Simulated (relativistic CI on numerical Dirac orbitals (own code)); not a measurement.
Hs6+: q coefficients and field-shift factors

Method of calculation: Dirac-Coulomb-Breit CI, orbitals from a KLI potential per configuration, derivatives by finite differences, unscaled Slater integrals, QED left out (own radial code, finite nucleus).

CI space (outside the closed core [Xe] 4f14 5d10 5f14 6s2): 6p⁶6d², 6p⁶6d7s, 6p⁶7s², 6p⁶6d6f, 6p⁶6d7p, 6p⁶7s7p, 6p⁶6f², 6p⁵6d³. Levels of other configurations are missing.

With x = (α/α₀)² − 1 an excitation energy changes as ω = ω₀ + qx; K = 2q/ω₀ is the relative enhancement. Terms are leading LS components, so labels can repeat. The field-shift factor is F = δν/δ⟨r²⟩ for the transition from the lowest level.

Lowest level 6p⁶6d² ³F2.

```csv
Level,ω₀ (cm⁻¹),q (cm⁻¹),K,F (GHz/fm²)
6p⁶6d² ³P0,17812.9,1989,0.223,5.58
6p⁶6d² ³F3,18407.6,15860,1.72,19.4
6p⁶6d² ¹D2,26658.3,10120,0.759,55.1
6p⁶6d² ³F4,28789.0,18670,1.3,25.8
6p⁶6d² ³P1,30574.1,15630,1.02,21.5
6p⁶6d² ¹G4,46028.7,28070,1.22,43.8
6p⁶6d² ³P2,48067.6,18450,0.768,117
6p⁶6d7s ³D1,64457.6,-157600,-4.89,1070
6p⁶6d7s ³D2,68938.6,-147100,-4.27,1020
6p⁶6d² ¹S0,70187.8,10960,0.312,155
6p⁶6d7s ³D3,85610.6,-142600,-3.33,1100
6p⁶6d7s ¹D2,98287.7,-122600,-2.49,960
6p⁶6d7p ³F°2,142451.3,-127700,-1.79,268
6p⁶7s² ¹S0,143576.9,-297400,-4.14,2030
6p⁶6d7p ³D°1,148965.4,-122300,-1.64,277
6p⁶6d7p ³P°2,168193.0,-105800,-1.26,287
6p⁶6d7p ³F°3,170022.2,-103200,-1.21,283
6p⁶7s7p ³P°0,200141.6,-202900,-2.03,910
6p⁶6d7p ³D°2,200232.0,-24760,-0.247,108
6p⁶6d7p ³D°1,201890.9,-83890,-0.831,364
6p⁶6d7p ³F°3,205292.9,-24310,-0.237,109
6p⁶6d7p ³P°0,212282.0,-106500,-1,533
6p⁶7s7p ³P°1,216580.1,-197000,-1.82,979
```

At this charge configurations can still be misplaced by up to about 7 % of their energy. Terms inside the open d or f shell come out 10 to 20 % too wide with unscaled integrals. Levels and lines within the n = 5 or 6 shells can be off by up to 10 % or somewhat more, and those that change n by about 2 %, since core polarisation is missing.
